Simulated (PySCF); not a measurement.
# Vertical ionisation from total energies

System: H$_{2}$MoO$_{4}$ (SMILES [O]=[Mo](=[O])([OH])[OH]), singlet, at a GFN2-xTB geometry (such geometries of metal compounds can be far from the true shape) (core potentials on Mo). Level: DF-B3LYP/def2-SVP (PySCF). Sums are taken with unrounded values, so a last digit can differ.

Total energies at one geometry, open shells unrestricted:

| state | E (Eh) |
|---|---|
| charge +0, multiplicity 1 | -370.22189 |
| charge +1, multiplicity 2 | -369.82734 |
| charge +0, multiplicity 3 | -370.03996 |

The neutral's highest filled level lies at -8.23 eV.

Task: Work out the vertical ionisation energy, the singlet-triplet gap and compare with the orbital energy.

Result: IP = E(+1) - E(0) = 0.39455 Eh × 27.2114 eV/Eh = 10.74 eV. The triplet lies 0.18194 Eh = 4.95 eV above the singlet. The orbital estimate -ε(HOMO) = 8.23 eV lies 2.51 eV below this method's own energy difference; for the exact functional the two agree, and approximate functionals with little or no exact exchange put the level too high. All are values of this method in this basis, for the states on which the SCF converged; none is measured.
